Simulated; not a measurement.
Ionisation of the actinium ion Ac+, [Rn] 7s2, to [Rn] 7s1 as the strength of local exchange is varied. All-electron calculation, scalar-relativistic Kohn-Sham, Slater X-alpha exchange (alpha = 2/3 is LDA exchange), no correlation, spin-unpolarised, spherical densities, finite nucleus; Fermi nuclear charge, rms radius 5.6697 fm. Program: a radial shooting solver on a logarithmic mesh with Libxc functionals.

alpha  E(Ac+) (hartree)  exchange (hartree)  IE (eV)  -e of the level emptied (eV)  <r> of it (bohr)
0.608       -25631.5337           -384.3749   10.856                    8.173 (7s)             4.034
0.61        -25632.8074           -385.6582   10.868                    8.185 (7s)             4.032
0.667       -25669.1351           -422.2837   11.226                    8.526 (7s)             3.977
0.851       -25786.7498           -541.1988   12.419                    9.671 (7s)             3.813
0.89        -25811.7469           -566.5380   12.679                    9.922 (7s)             3.780
1.018       -25893.9558           -650.0330   13.551                   10.767 (7s)             3.677

NIST Atomic Spectra Database: 11.75 +/- 0.03 eV (semi-empirical). The Delta-SCF value meets it near alpha = 0.75. Spin polarisation and multiplet splitting are left out, so open shells lie too high by an amount that depends on their filling.

Beside tabulated values, note that spin-unpolarised runs miss the spin-polarisation part of the exchange energy of open shells, and scalar-relativistic runs lack spin-orbit coupling.

Cost: 12 timed runs behind this took 0.19 to 0.22 s of wall time each (median 0.2 s), on one thread (processor not recorded).
